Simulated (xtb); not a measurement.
H₄Ge, triplet, at the geometry of the source list (a higher spin typed on purpose: for a closed-shell molecule this is an excited state). xtb's default electronic temperature spreads the two unpaired electrons over nearly degenerate orbitals with fractional occupations, so the energy, charges and dipole moment are those of a thermal mixture, not of a single triplet state.

Here is a job for xtb.
```
$ xtb mol.xyz --gfn 2 --uhf 2 --alpb dmf --json

# file mol.xyz
5

Ge     0.00070000    -0.00520000     0.00070000
H     -0.60280000    -0.84850000    -1.05720000
H      0.55780000    -0.85190000     1.08020000
H     -1.03980000     0.88740000     0.56100000
H      1.08410000     0.81820000    -0.58470000
```

Question: Give the partial charges in atom order at the level GFN2-xTB with ALPB(dmf) (xtb).

Answer: Ge1 -0.06, H2 0.01, H3 0.01, H4 0.02, H5 0.02

Question: What total energy does GFN2-xTB with ALPB(dmf) give?

Answer: -3.6244 Eh

Question: What dipole moment does GFN2-xTB with ALPB(dmf) give?

Answer: 0.54 D
